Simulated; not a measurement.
Consider the formal exchange of groups at the In–H bond: `[F][InH2]` + `N#COC(O)O` → `N#C[O][InH][F]` + `OCO`.

Program: an electronic-structure code. Geometries: PBE0-D4/def2-TZVP. ΔE: electronic, gas phase. CCSD(T)/CBS adds triple-zeta CCSD(T) − MP2 to the extrapolated MP2 energy (def2 sets, frozen cores). This one scheme is used for every species. Functionals use def2-TZVPP. B3LYP here is the variant with VWN-RPA as its local correlation; programs differ in this. Elements past krypton have def2 core potentials. For In outer-core shells are correlated without core-valence functions, which leaves a few kJ/mol of doubt a bond. One conformer a species, not always the lowest.

| level | ΔE (kJ/mol) | difference from CCSD(T)/CBS |
| --- | --- | --- |
| PBE-D4 | -76.6 | 17.7 |
| r2SCAN-D4 | -77.1 | 17.2 |
| PBE0-D4 | -77.2 | 17.1 |
| B3LYP-D4 | -84.5 | 9.8 |
| ωB97X-V | -80.0 | 14.3 |
| r2SCAN | -77.6 | 16.7 |
| PBE0 | -78.5 | 15.8 |
| B3LYP | -86.8 | 7.5 |
| MP2/def2-TZVPP | -91.8 | 2.5 |
| SCS-MP2/def2-TZVPP | -94.1 | 0.2 |
| CCSD/def2-TZVPP | -88.0 | 6.3 |
| CCSD(T)/def2-TZVPP | -85.7 | 8.6 |
| SCS-MP2/def2-QZVPP | -99.8 | -5.5 |
| HF/CBS(def2) | -95.4 | -1.1 |
| MP2/CBS(def2) | -100.4 | -6.1 |
| CCSD/CBS(def2) | -96.6 | -2.3 |
| CCSD(T)/CBS | -94.3 | 0 |

Largest T1 diagnostic among the species: 0.017.

CCSD(T)/CBS has its own doubt, a few kJ/mol and more with outer-core shells, so smaller differences from it don't rank the levels.

Wall-clock times of runs on species here (4 to 9 atoms): PBE-D4/def2-TZVPP single point (4 runs), 0.9 to 3.1 s each; r2SCAN-D4/def2-TZVPP single point (4 runs), 1.4 to 6.5 s each; MP2/def2-QZVPP single point (2 runs), 14 to 18 s each; PBE0-D4/def2-TZVP vibrational analysis (3 runs), 18 s to 2.2 min each. They ran on 2 to 4 threads of AMD EPYC 7R13 or Arm Neoverse V1 (where recorded). Some hosts were shared, so the times are rough. The program was a development build.
